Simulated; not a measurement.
Isolated molecules relaxed with PBE0-D4/def2-TZVP; ΔE leaves out vibrations. CBS: MP2 limit from def2 TZ/QZ plus the TZ coupled-cluster correction, frozen cores. DFT in def2-TZVPP. B3LYP here is the variant with VWN-RPA as its local correlation; programs differ in this. For Br outer-core shells are correlated without core-valence functions, which leaves a few kJ/mol of doubt a bond. Scalar relativity is left out up to krypton. One conformer a species, not always the lowest. Close contacts that the SMILES don't draw, and that count in the energies: Br···B 2.32 Å in `BCBr`.

Consider the redistribution: `BC[SiH](C)Cl` + `BBr` → `B[SiH](C)Cl` + `BCBr`.

| level | ΔE (kcal/mol) |
| --- | --- |
| B3LYP-D4 | 41.9 |
| B2PLYP | 42.5 |
| HF/def2-TZVPP | 45.1 |
| CCSD(T)/def2-TZVPP | 42.3 |

**Question.** What does CCSD(T)/CBS give? (Estimate.)

**Answer.** Computed: +42.6 kcal/mol. The listed levels differ from it by -0.7, -0.1, 2.5, -0.3 kcal/mol.

Largest T1 diagnostic among the species: 0.010.

From PBE to PBE0 (25 % exact exchange), in def2-TZVPP and without D4, ΔE moves by +2.0 kcal/mol.

CCSD(T)/CBS has its own doubt, a few kJ/mol and more with outer-core shells, so smaller differences from it don't rank the levels.

Wall times of runs on species here (4 to 13 atoms): PBE0-D4/def2-TZVPP single point (4 runs), 1 to 4.2 s each; CCSD(T)/def2-TZVPP single point (4 runs), 4.1 s to 3.9 min each. They ran on 2 to 4 threads of various AMD EPYC and Arm Neoverse processors (where recorded). Some hosts were shared, so the times are rough. The program was a development build.
